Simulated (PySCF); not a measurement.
Ligand exchange on a metal centre used in film growth or etching (MOX3, M = Nb). All species are isolated molecules in the gas phase. One relaxed conformer stands for each flexible species; it need not be the lowest.

Calculation: PySCF with PBE-D3(BJ)/def2-TZVP // TPSS-D3(BJ)/def2-SVP. 

| species | mean distance from the central atom to its bonded neighbours (Å) | coordination number | LUMO (eV) | HOMO–LUMO gap (eV) |
|---|---|---|---|---|
| X = F | 1.829 | 4 | -3.30 | ___ |
| X = OCH3 ([Nb(=O)(OCH3)3]) | 1.860 | 4 | -1.31 | 5.25 |
| X = H ([Nb(=O)(H)3]) | 1.758 | ___ | -3.74 | 4.04 |
| X = SH ([Nb(=O)(SH)3]) | 2.221 | ___ | -3.39 | ___ |

**Question.** Some entries are withheld; supply them.

**Answer.** 
- X = F, HOMO–LUMO gap (eV): 5.61
- X = H ([Nb(=O)(H)3]), coordination number: 4
- X = SH ([Nb(=O)(SH)3]), coordination number: 4
- X = SH ([Nb(=O)(SH)3]), HOMO–LUMO gap (eV): 3.09
